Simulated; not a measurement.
Results of a calculation; reference values are marked as such.
W V, configuration [Kr] 4d10 4f14 5s2 5p4 5d2 6s2 (not the ground configuration). Level of theory: scalar-relativistic Kohn-Sham, r2SCAN, spin-polarised, spherical densities, finite nucleus; open shells are filled with parallel spins first (spin-orbit coupling, left out, can overturn this in heavy ions); meta-GGA in the generalised Kohn-Sham scheme; Fermi nuclear charge, rms radius 5.3658 fm (a radial shooting solver on a logarithmic mesh with Libxc functionals).

X-ray form factor f0, the Fourier transform of the density (f0(0) = 70):

sin(theta)/lambda (1/angstrom),f0 (electrons)
0.05,69.307
0.1,67.395
0.15,64.668
0.2,61.556
0.25,58.361
0.3,55.227
0.4,49.302
0.5,43.898
0.6,39.093
0.8,31.291
1,25.515
1.25,20.556
1.5,17.440
2,13.809

Cost: the run behind this needed 0.36 s on one thread (processor not recorded).
